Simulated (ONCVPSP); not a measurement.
Pseudopotential generation for Ac (Z = 89): ONCV, PBEsol, fully relativistic.

ONCVPSP 4.0.1 input, shortened (lines: element, Z, core and valence counts, functional; n l f; lmax; l rc ep ncon nbas qcut; lloc lpopt rc5 dvloc0; l nproj debl; icmod fcfact rcfact), PBEsol, fully relativistic:

```
  Ac 89.00   13    5  -116133      upf
    1    0    2.00
    2    0    2.00
    2    1    6.00
    3    0    2.00
    3    1    6.00
    3    2   10.00
    4    0    2.00
    4    1    6.00
    4    2   10.00
    4    3   14.00
    5    0    2.00
    5    1    6.00
    5    2   10.00
    6    0    2.00
    6    1    6.00
    6    2    1.00
    7    0    1.50
    7    1    0.50
    3
    0    2.45    0.00    4    8    4.00
    1    2.95    0.00    3    7    3.70
    2    3.35    0.00    3    8    2.70
    3    3.25    0.13    5    8    3.00
    4    3    1.85    0.00
    0    2    4.00
    1    3    2.60
    2    1    2.30
    3    2    0.60
    3    2.25    1.35
```

Open shells are filled in proportion to 2j + 1.

In the f channel the program set the typed energies aside and used -0.012, 0.588 Ha (j = l + 1/2; the other j can differ).

All-electron outer shells of the reference configuration (PBEsol, scalar-relativistic, ld1.x):

| shell | level (eV) | outermost node (bohr) | outermost maximum (bohr) |
| --- | --- | --- | --- |
| 5d | -80.78 | 0.45 | 0.86 |
| 6s | -41.32 | 0.83 | 1.45 |
| 6p | -20.80 | 0.95 | 1.75 |
| 7s | -4.37 | 1.90 | 3.71 |
| 6d | -2.76 | 1.17 | 2.62 |
| 7p | -1.49 | 2.39 | 5.14 |

Task: Does the generator finish with these settings?

Result: Yes, a potential is produced and its reference levels are reproduced.

Task: Estimate the cutoffs (Ha) at which the residual kinetic energy of the hardest occupied pseudo-wave falls to 1 and 0.1 mHa per electron.

Result: 6.8 Ha and 13 Ha. The cutoffs count occupied waves only; projector 1 of the f channel, the hardest unoccupied one, needs 25 Ha at the loose tolerance.

Task: Does the potential have ghost states?

Result: No bound ghost flagged; GHOST(+) flagged for s at 69.5 eV, p3/2 at 141.9 eV.

Task: Tests: 6s2 6p6 6d1 7s2 7p0; 6s2 6p6 6d1 7s1 7p0; 6s2 6p6 6d1 7s0 7p0; 6s2 6p6 6d0 7s2 7p1. Which has the largest error in its energy relative to the reference configuration, and how large is it?

Result: 6s2 6p6 6d1 7s0 7p0, with -5.1 meV (all-electron minus pseudo) on +16.13 eV.

Time and hardware: the ONCVPSP run behind this took 10 s of wall time on one thread (processor not recorded).
